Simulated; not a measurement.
Results of a calculation; reference values are marked as such.
Orbital eigenvalues (eV) of neutral plutonium, [Rn] 5f6 7s2, at several levels of relativity; Dirac values are averaged over j with weights 2j + 1. Spin-unpolarised spherical Kohn-Sham, PBEsol, point nucleus unless stated (finite: rms radius 5.8948 fm), a radial shooting solver on a logarithmic mesh with Libxc functionals. A level marked "c x" has the speed of light scaled by that factor and shares open shells by 2j + 1; other Dirac levels either fill j = l - 1/2 first or share by 2j + 1.

shell  non-rel.  Dirac, 2j+1 shares  Dirac, 2j+1 shares, finite nucleus  Dirac, c x 3  change of magnitude, last against first (%)
3d      -3818.0             -3789.9                             -3790.3       -3816.3                                        -0.04
4s      -1178.2             -1504.8                             -1502.2       -1205.3                                        +2.30
4p      -1045.5             -1164.7                             -1164.7       -1056.2                                        +1.02
4d      -797.79             -786.49                             -786.61       -796.93                                        -0.11
4f      -453.67             -414.33                             -414.42       -449.60                                        -0.90
5s      -253.85             -335.74                             -335.07       -260.54                                        +2.64
5p      -201.86             -227.85                             -227.86       -204.09                                        +1.11
5d      -110.73             -105.43                             -105.47       -110.19                                        -0.49
6s      -35.081             -48.844                             -48.721       -36.082                                        +2.85
6p      -21.041             -23.373                             -23.384       -21.169                                        +0.61
5f      -8.2830             -1.9226                             -1.9401       -7.5338                                        -9.05
7s      -3.2285             -3.9028                             -3.8961       -3.2681                                        +1.22

Time and hardware: 4 timed runs behind this took 0.14 to 0.25 s of wall time each, on one thread (processor not recorded).
